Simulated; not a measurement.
All-electron atom: the radon ion Rn39+ in [Kr] 4d10 4f1.

All-electron calculation, Dirac Kohn-Sham, LB94 model potential, spin-unpolarised, spherical densities, finite nucleus; open shells fill j = l - 1/2 first; Fermi nuclear charge, rms radius 5.6915 fm. Program: a radial shooting solver on a logarithmic mesh with Libxc functionals.

Energy parts (hartree):
part                   energy
kinetic            27125.5158
electron-nucleus  -55064.5143
Hartree             5575.2556
(The LB94 potential has no energy functional, so no total or exchange-correlation energy is given.)

Orbitals (lengths in bohr, moments of r in powers of bohr):
| orbital | occ. | eigenvalue (hartree) | <r^4> | <r> |
|---|---|---|---|---|
| 1s1/2 | 2 | -3686.201 | 2.772e-07 | 0.01503 |
| 2s1/2 | 2 | -720.8889 | 0.00003884 | 0.06244 |
| 2p1/2 | 2 | -696.6997 | 0.00002255 | 0.05091 |
| 2p3/2 | 4 | -594.9065 | 0.00003865 | 0.06035 |
| 3s1/2 | 2 | -222.4306 | 0.001352 | 0.1615 |
| 3p1/2 | 2 | -211.3663 | 0.001156 | 0.1522 |
| 3p3/2 | 4 | -188.0910 | 0.001691 | 0.1687 |
| 3d3/2 | 4 | -169.9802 | 0.001086 | 0.1461 |
| 3d5/2 | 6 | -165.1021 | 0.001213 | 0.1511 |
| 4s1/2 | 2 | -93.16738 | 0.02306 | 0.3372 |
| 4p1/2 | 2 | -88.28107 | 0.02291 | 0.3337 |
| 4p3/2 | 4 | -81.42229 | 0.03105 | 0.3616 |
| 4d3/2 | 4 | -73.53518 | 0.02972 | 0.3516 |
| 4d5/2 | 6 | -72.14014 | 0.03222 | 0.3595 |
| 4f5/2 | 1 | -62.58404 | 0.02482 | 0.3307 |
| 4f7/2 | 0 | -62.17691 | 0.02569 | 0.3341 |
| 5s1/2 | 0 | -51.05274 | 0.2156 | 0.5990 |
| 5p1/2 | 0 | -48.79076 | 0.2265 | 0.6040 |
| 5p3/2 | 0 | -46.03776 | 0.2846 | 0.6402 |

The highest occupied level is 4f5/2 at -1703.0 eV. For comparison, the ionisation energy in NIST's Atomic Spectra Database is 1720 eV (theoretical). In exact Kohn-Sham theory the highest level is minus the ionisation energy, but local and semilocal functionals leave it too shallow, through self-interaction and a potential that decays too fast; potentials with the right tail come closer. The electron density at the nucleus is 3.76e+06 e/bohr^3.

Beside tabulated values, note that spin-unpolarised runs miss the spin-polarisation part of the exchange energy of open shells.

Run time: the calculation behind this needed 0.16 s (wall time) on one thread (processor not recorded).
